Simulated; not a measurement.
Initial-state core-level shifts of the rutherfordium ion Rf2+ when its valence configuration changes from [Rn] 5f14 7s2. Calculated with a radial shooting solver on a logarithmic mesh with Libxc functionals: Dirac Kohn-Sham, LDA (Slater exchange, Perdew-Wang correlation), spin-unpolarised, spherical densities, point nucleus; open shells fill j = l - 1/2 first. Shifts are changes of the shell-averaged eigenvalues in eV (positive: less bound).

valence                        3p       4p       5s       5p
5f14 7s1 7p1               -1.110   -1.114   -1.112   -1.112
5f13.5 6d0.5 7s1 7p1       -4.587   -4.556   -4.474   -4.393
5f14 6d2                   +3.869   +3.858   +3.872   +3.889
5f13 7s2 7p1              -10.369  -10.279  -10.097   -9.931
5f12 7s2 7p2              -21.231  -21.000  -20.552  -20.179
5f14 7p2                   -2.191   -2.199   -2.197   -2.197
5f13.5 6d0.5 7s2           -3.493   -3.458   -3.378   -3.297
5f13 6d1 7s2               -7.054   -6.974   -6.799   -6.629
5f13.5 6d0.5 7s1.5 7p0.5   -4.044   -4.010   -3.929   -3.848

Timing: 10 timed runs behind this took 0.23 to 0.26 s of wall time each (median 0.25 s), on one thread (processor not recorded).
